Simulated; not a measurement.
Q: Successive ionisation energies (eV) of one element, from differences of total energies of ions in their ground configurations, starting at charge 0: 5.439, 10.123, 32.099, 42.453, 53.273, 64.499, 84.309, 97.333, 128.12, 142.89, 206.09, 228.77, 251.96, 275.65, 299.81, 324.43, 357.10, 383.08, 409.46, 436.24, 552.13, 581.41. All-electron calculation, Dirac Kohn-Sham, PBE, spin-unpolarised, spherical densities, finite nucleus; open shells fill j = l - 1/2 first; Fermi nuclear charge, rms radius 5.7211 fm. Program: a radial shooting solver on a logarithmic mesh with Libxc functionals. Which element is it?

A: Radium (Z = 88). The first species listed is Ra in [Rn] 7s2, the last Ra21+ in [Kr] 4d10 4f14 5s2 5p5.

Timing: 23 timed runs behind this needed 0.2 to 6 s of wall time each (median 0.24 s), on one thread (processor not recorded).
